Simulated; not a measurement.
The potassium ion K+, configuration [He] 2s2 2p5 3s2 3p6 4s1 (not the ground configuration). Calculated with a radial shooting solver on a logarithmic mesh with Libxc functionals: scalar-relativistic Kohn-Sham, BLYP, spin-unpolarised, spherical densities, finite nucleus; Fermi nuclear charge, rms radius 3.4349 fm.

Unscreened Slater integrals over Kohn-Sham orbitals (cm^-1).

F0(4s,4s): 54300
F0(4s,3p): 69251
G1(4s,3p): 4876.8
F0(4s,3s): 69784
G0(4s,3s): 3356.3
F0(4s,2p): 74838
G1(4s,2p): 1703.7
F0(3p,3p): 153820
F2(3p,3p): 77061
F0(3p,3s): 159750
G1(3p,3s): 106010
F0(3p,2p): 209770
F2(3p,2p): 39524
G0(3p,2p): 15501
G2(3p,2p): 15985
F0(3s,3s): 166410
F0(3s,2p): 221520
G1(3s,2p): 17670
F0(2p,2p): 588280
F2(2p,2p): 275520

Derived for the open shells (J is the average intra-shell exchange parameter used in DFT+U). 2p: J = F2/5 = 55100 cm^-1.

Run time: the run behind this took 0.07 s of wall time on one thread of Arm Neoverse V2. The host was shared, so the time is rough.
